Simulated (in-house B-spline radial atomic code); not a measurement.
**Binding energies in Fr VII (Fr6+)**

NIST's tabulated ground configuration is [Xe] 4f14 5d10 6s2 6p1; each binding energy is the energy of the ion with one electron taken from that subshell, relaxed, less that of the parent. Computed with a radial B-spline atomic code at the basis-set limit: Dirac-Hartree-Fock, average of configuration, Fermi nucleus of rms radius 5.6951 fm. Energies include first-order Breit, QED and recoil terms.

```json
{"subshell": "1s", "X-ray name": "K", "binding energy (eV)": "101204", "-ε (eV)": "101906.3", "relaxation (eV)": "96.9"}
{"subshell": "2s", "X-ray name": "L1", "binding energy (eV)": "18719.2", "-ε (eV)": "18857.3", "relaxation (eV)": "57.0"}
{"subshell": "3s", "X-ray name": "M1", "binding energy (eV)": "4733", "-ε (eV)": "4780.9", "relaxation (eV)": "30.9"}
{"subshell": "3d3/2", "X-ray name": "M4", "binding energy (eV)": "3210.4", "-ε (eV)": "3249.5", "relaxation (eV)": "33.0"}
{"subshell": "4s", "X-ray name": "N1", "binding energy (eV)": "1234.7", "-ε (eV)": "1251.1", "relaxation (eV)": "12.4"}
{"subshell": "4d3/2", "X-ray name": "N4", "binding energy (eV)": "681.3", "-ε (eV)": "693.2", "relaxation (eV)": "11.1"}
{"subshell": "4d5/2", "X-ray name": "N5", "binding energy (eV)": "650", "-ε (eV)": "661.0", "relaxation (eV)": "10.6"}
{"subshell": "4f5/2", "X-ray name": "N6", "binding energy (eV)": "336.6", "-ε (eV)": "347.4", "relaxation (eV)": "11.1"}
{"subshell": "4f7/2", "X-ray name": "N7", "binding energy (eV)": "329.2", "-ε (eV)": "339.6", "relaxation (eV)": "10.8"}
{"subshell": "5s", "X-ray name": "O1", "binding energy (eV)": "313.6", "-ε (eV)": "317.5", "relaxation (eV)": "3.1"}
{"subshell": "5d3/2", "X-ray name": "O4", "binding energy (eV)": "136.7", "-ε (eV)": "138.6", "relaxation (eV)": "1.9"}
{"subshell": "5d5/2", "X-ray name": "O5", "binding energy (eV)": "131.7", "-ε (eV)": "133.4", "relaxation (eV)": "1.7"}
{"subshell": "6s", "X-ray name": "P1", "binding energy (eV)": "93.86", "-ε (eV)": "94.39", "relaxation (eV)": "0.36"}
{"subshell": "6p", "X-ray name": "-", "binding energy (eV)": "75.14", "-ε (eV)": "75.40", "relaxation (eV)": "0.20"}
```

Relaxation = -ε minus the binding energy without Breit, QED and recoil terms.

Emission lines follow as differences of binding energies, with λ = 12398.42 eV·Å / E:

```csv
line,holes,energy (eV),wavelength (Å)
M4-N6,3d3/2 → 4f5/2,2873.8,4.3143
```

Q: What does it cost to remove both a 5d3/2 and a 6s electron?

A: 246.45 eV, which is 15.85 eV more than the two single binding energies together.

Q: What does it cost to remove both a 4f5/2 and a 6s electron?

A: 447.28 eV, which is 16.83 eV more than the two single binding energies together.

Q: What does it cost to remove both a 4s and a 4d3/2 electron?

A: 1956.4 eV, which is 40.43 eV more than the two single binding energies together.

Cost: 37 timed runs behind this needed 1.1 to 2.1 s of wall time each (median 1.2 s), on one thread (processor not recorded).
